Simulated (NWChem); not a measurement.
```
           SMILES          formula  geometry optimised at
-  --------------  ---------------  ---------------------
A    [O]=[Hf]=[O]             HfO2          PBE0/def2-SVP
B    [CH3][Sn][I]  CH3ISn, singlet          PBE0/def2-SVP
C  [NH2][SnH2][F]           SnNH4F          PBE0/def2-SVP
D  [Sn]([Br])[Cl]  SnBrCl, singlet          PBE0/def2-SVP
```

### Question
Rank by static isotropic polarisability, lowest first, as NWChem gives it at PBE/def2-SVPD; def2 core potentials past Kr. Flexible species stand in one conformer each, which need not be the lowest.

### Answer
A (46.8 bohr³), C (50.5 bohr³), D (82.5 bohr³), B (101.0 bohr³)
